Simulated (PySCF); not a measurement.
# Excitation energies in several basis sets

Species: C5H4F2.
Cartesian coordinates in Å at the PBE0-D3(BJ)/def2-SVP level; atoms count from 1:
```xyz
11
C5H4F2 angstrom
C      2.4028   -0.6923   -0.0631
C      1.2714   -0.2555   -0.0889
C     -0.0727    0.2158   -0.1214
C     -0.3139    1.5349   -0.1829
F     -1.5431    2.0240   -0.2087
C     -1.1882   -0.7908   -0.0732
F     -1.1060   -1.5485    1.0642
H      3.4053   -1.0774   -0.0330
H      0.4618    2.3040   -0.2278
H     -1.1187   -1.4653   -0.9437
H     -2.1597   -0.2744   -0.0970
```

TDDFT with PBE0 (PySCF), vertical singlets, core orbitals frozen in the response, spherical d and f functions. Geometry: PBE0-D3(BJ)/def2-SVP, one conformer, isolated molecule.

| basis | functions | diffuse | S1 (eV) | S2 (eV) | S3 (eV) | S4 (eV) | S5 (eV) | LUMO (eV) | α (au) |
| --- | --- | --- | --- | --- | --- | --- | --- | --- | --- |
| 6-31G* | 106 | no | 5.58 | 5.77 | 6.11 | 7.37 | 7.63 | -0.64 | 50.2 |
| def2-SVP | 118 | no | 5.56 | 5.74 | 6.08 | 7.30 | 7.59 | -0.94 | 52.3 |
| 6-31+G* | 134 | yes | 5.50 | 5.56 | 5.89 | 6.54 | 7.01 | -1.12 | 59.0 |
| def2-SVPD | 178 | yes | 5.49 | 5.59 | 5.96 | 6.81 | 7.21 | -1.18 | 62.5 |
| aug-cc-pVDZ | 197 | yes | 5.47 | 5.52 | 5.84 | 6.24 | 6.76 | -1.16 | 63.9 |
| def2-TZVP | 241 | no | 5.50 | 5.59 | 5.94 | 7.24 | 7.37 | -1.08 | 60.0 |

**Question.** Compare the sets with the largest diffuse one.

**Answer.** States are compared by their number. Against the largest diffuse basis here (aug-cc-pVDZ, itself not a converged limit), sets without diffuse functions differ by up to 0.11 eV in S1 and 0.87 eV in S5; the smaller diffuse sets differ by up to 0.03 and 0.46 eV. State by state, the largest deviation of a set without diffuse functions is S1 0.11, S2 0.25, S3 0.26, S4 1.13, S5 0.87 eV. The same number needn't mean the same state in each row. Against aug-cc-pVDZ the polarisability deviates by -21% in 6-31G*, -18% in def2-SVP, -8% in 6-31+G*, -2% in def2-SVPD, -6% in def2-TZVP. A single + in a Pople set puts diffuse functions on heavy atoms only.

Wall times with 11 atoms in the input: TDDFT PBE0/6-31G*, 18 s; TDDFT PBE0/def2-SVP, 21 s; TDDFT PBE0/6-31+G*, 24 s; TDDFT PBE0/aug-cc-pVDZ, 49 s; TDDFT PBE0/def2-TZVP, 73 s; TDDFT PBE0/def2-SVPD, 1.9 min. They ran on one thread of Arm Neoverse V1. This isn't a like-for-like benchmark. The hosts were shared, so the times are rough.
